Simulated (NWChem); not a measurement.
```json
[
 {"": "A", "SMILES": "[SiH](O)(O)S", "formula": "SiH4SO2", "geometry optimised at": "PBE0/def2-SVP"},
 {"": "B", "SMILES": "[F][SnH2][Br]", "formula": "SnH2BrF", "geometry optimised at": "PBE0/def2-SVP"},
 {"": "C", "SMILES": "[SeH]Br", "formula": "HSeBr", "geometry optimised at": "PBE0-D3(BJ)/def2-TZVP"},
 {"": "D", "SMILES": "[Cl][Sr][Br]", "formula": "SrBrCl", "geometry optimised at": "PBE0/def2-SVP"}
]
```

**Question.** Rank by dipole moment, lowest first, as NWChem gives it at PBE/def2-SVP; def2 core potentials past Kr. Flexible species stand in one conformer each, which need not be the lowest.

**Answer.** A (0.74 D), C (1.18 D), B (2.65 D), D (3.43 D)
